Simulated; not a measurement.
Results of a calculation; reference values are marked as such.
Initial-state core-level shifts of neutral livermorium when its valence configuration changes from [Rn] 5f14 6d10 7s2 7p4. Code: a radial shooting solver on a logarithmic mesh with Libxc functionals. Model: scalar-relativistic Kohn-Sham, LDA (Slater exchange, Perdew-Wang correlation), spin-polarised, spherical densities, finite nucleus; open shells are filled with parallel spins first (spin-orbit coupling, left out, can overturn this in heavy ions); Fermi nuclear charge, rms radius 6.12 fm (estimated from 0.836 A^(1/3) + 0.57 fm). Shifts are changes of the shell-averaged eigenvalues in eV (positive: less bound); the change of the density at the nucleus, which sets a Mossbauer isomer shift, is in e/bohr^3, on a base of 5.886e+07.

valence                     1s       3p       3d       6s  density at nucleus
5f13 6d10 7s2 7p5      -14.865  -16.571  -16.566   -9.518               +1979
5f13.5 6d10 7s1.5 7p5   -8.575   -9.397   -9.392   -5.887               -1003
5f14 6d10 7s1 7p5       -2.369   -2.323   -2.320   -2.274               -3856
5f14 6d9 7s2 7p5        -4.886   -4.967   -4.986   -4.613                +609
5f14 6d10 7p6           -4.672   -4.579   -4.573   -4.471               -7924
5f12 6d10 7s2 7p6      -30.005  -33.486  -33.479  -19.024               +4004

Cost: 7 timed runs behind this needed 0.33 to 0.36 s of wall time each (median 0.34 s), on one thread of Arm Neoverse V2. The hosts were shared with other jobs.
